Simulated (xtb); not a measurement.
C2H6Al2F4, singlet, at a GFN2-xTB geometry (such geometries of metal compounds can be far from the true shape); GFN0-xTB run with xtb 6.7.1.

Input for xtb:
```
$ xtb mol.xyz --gfn 0 --json

# file mol.xyz
14

Al     1.25537555    -0.04520550     0.01841484
Al    -1.25542875     0.04521618     0.01430249
C     -0.08384632     1.75854606    -0.19075182
H      0.88234424     2.03687963     0.27891306
H     -0.80184652     2.46316570     0.25456678
H     -0.00085581     2.03168938    -1.24984540
F      1.95803689     0.04930675     1.50313152
F      2.19298523     0.17648401    -1.31401683
C      0.08446437    -1.75867018    -0.18932952
H     -0.88324881    -2.03669797     0.27737232
H      0.80101176    -2.46299805     0.25878191
H      0.00491839    -2.03250526    -1.24850878
F     -1.96291507    -0.04832707     1.49678753
F     -2.18870037    -0.17734453    -1.32102635
```

Task: Write the output that xtb gives for this input, abridged.

Result: 
```
   ID    Z sym.   atoms
    1   13 Al     1, 2
    2    6 C      3, 9
    3    1 H      4-6, 10-12
    4    9 F      7, 8, 13, 14

           -------------------------------------------------
          |                Calculation Setup                |
           -------------------------------------------------

           -------------------------------------------------
          |                 G F N 0 - x T B                 |
           -------------------------------------------------

          ...................................................
          :                      SETUP                      :
          :.................................................:
          :  # basis functions                  56          :
          :  # atomic orbitals                  54          :
          :  # shells                           30          :
          :  # electrons                        48          :
          :  electronic temp.          300.0000000     K    :
          :  accuracy                    1.0000000          :
          :  -> integral cutoff          0.2500000E+02      :
          :  -> integral neglect         0.1000000E-07      :
          ...................................................

         :::::::::::::::::::::::::::::::::::::::::::::::::::::
         ::                     SUMMARY                     ::
         :::::::::::::::::::::::::::::::::::::::::::::::::::::
         :: total energy             -25.872066561704 Eh    ::
         :: gradient norm              0.032683157165 Eh/a0 ::
         :: HOMO-LUMO gap              6.158187462600 eV    ::
         ::.................................................::
         :: H0 energy                -25.887117182448 Eh    ::
         :: repulsion energy           0.189499254531 Eh    ::
         :: electrostat energy        -0.170305984667 Eh    ::
         :: -> Gsolv                   0.000000000000 Eh    ::
         ::    -> Gsasa                0.000000000000 Eh    ::
         ::    -> Gshift               0.000000000000 Eh    ::
         :: dispersion energy         -0.004142649120 Eh    ::
         :: short-range corr.         -0.000000000000 Eh    ::
         :: add. restraining           0.000000000000 Eh    ::
         :: total charge               0.000000000000 e     ::
         :::::::::::::::::::::::::::::::::::::::::::::::::::::

           -------------------------------------------------
          |                Property Printout                |
           -------------------------------------------------

    * Orbital Energies and Occupations

         #    Occupation            Energy/Eh            Energy/eV
      -------------------------------------------------------------
         1        2.0000           -0.8403457             -22.8670
       ...           ...                  ...                  ...
        12        2.0000           -0.4531162             -12.3299
        13        2.0000           -0.4487701             -12.2117
        14        2.0000           -0.4477029             -12.1826
        15        2.0000           -0.4444229             -12.0934
        16        2.0000           -0.4441731             -12.0866
        17        2.0000           -0.4440204             -12.0824
        18        2.0000           -0.4438879             -12.0788
        19        2.0000           -0.4421870             -12.0325
        20        2.0000           -0.4419001             -12.0247
        21        2.0000           -0.4412194             -12.0062
        22        2.0000           -0.4412184             -12.0062
        23        2.0000           -0.4381812             -11.9235
        24        2.0000           -0.4250519             -11.5663 (HOMO)
        25                         -0.1987427              -5.4081 (LUMO)
        26                         -0.1924476              -5.2368
        27                         -0.1812711              -4.9326
        28                         -0.1659934              -4.5169
        29                         -0.1634991              -4.4490
        30                         -0.1612173              -4.3869
        31                         -0.1404085              -3.8207
        32                         -0.1399558              -3.8084
        33                         -0.0544372              -1.4813
        34                         -0.0361400              -0.9834
        35                         -0.0204426              -0.5563
       ...                                ...                  ...
        54                          4.8443937             131.8227
      -------------------------------------------------------------
                  HL-Gap            0.2263092 Eh            6.1582 eV
             Fermi-level            0.0000000 Eh            0.0000 eV

     #   Z          covCN         q      C6AA      α(0)
     1  13 Al       3.956     0.359   137.693    22.850
     2  13 Al       3.956     0.359   137.693    22.850
     3   6 C        4.312    -0.359    31.380     8.056
     4   1 H        1.046     0.153     1.367     1.826
     5   1 H        0.925     0.154     1.364     1.826
     6   1 H        0.924     0.157     1.343     1.813
     7   9 F        0.672    -0.231    11.621     3.929
     8   9 F        0.672    -0.233    11.650     3.934
     9   6 C        4.312    -0.359    31.380     8.056
    10   1 H        1.046     0.153     1.367     1.826
    11   1 H        0.925     0.154     1.364     1.826
    12   1 H        0.924     0.157     1.343     1.813
    13   9 F        0.672    -0.231    11.621     3.929
    14   9 F        0.672    -0.233    11.650     3.934

 Mol. C6AA /au·bohr⁶  :       2926.873872
 Mol. C8AA /au·bohr⁸  :     132242.853850
 Mol. α(0) /au        :         88.466750

Wiberg/Mayer (AO) data.
largest (>0.10) Wiberg bond orders for each atom

 ---------------------------------------------------------------------------
     #   Z sym  total        # sym  WBO       # sym  WBO       # sym  WBO
 ---------------------------------------------------------------------------
     1  13 Al   3.031 --     8 F    0.862     7 F    0.858     9 C    0.582
                             3 C    0.370     2 Al   0.181     4 H    0.117
     2  13 Al   3.031 --    14 F    0.862    13 F    0.858     3 C    0.582
                             9 C    0.370     1 Al   0.181    10 H    0.117
     3   6 C    3.769 --     6 H    0.925     5 H    0.913     4 H    0.860
                             2 Al   0.582     1 Al   0.370
     4   1 H    0.983 --     3 C    0.860     1 Al   0.117
     5   1 H    0.981 --     3 C    0.913
     6   1 H    0.979 --     3 C    0.925
     7   9 F    0.873 --     1 Al   0.858
     8   9 F    0.872 --     1 Al   0.862
     9   6 C    3.769 --    12 H    0.925    11 H    0.913    10 H    0.860
                             1 Al   0.582     2 Al   0.370
    10   1 H    0.983 --     9 C    0.860     2 Al   0.117
    11   1 H    0.981 --     9 C    0.913
    12   1 H    0.979 --     9 C    0.925
    13   9 F    0.873 --     2 Al   0.858
    14   9 F    0.872 --     2 Al   0.862
 ---------------------------------------------------------------------------

Topologies differ in total number of bonds
Writing topology from bond orders to xtbtopo.mol

 dipole moment from electron density (au)
     X       Y       Z
   0.0004  -0.0001  -0.2714  total (Debye):    0.690

           -------------------------------------------------
          | TOTAL ENERGY              -25.872066561704 Eh   |
          | GRADIENT NORM               0.032683157165 Eh/α |
          | HOMO-LUMO GAP               6.158187462600 eV   |
           -------------------------------------------------

normal termination of xtb
```
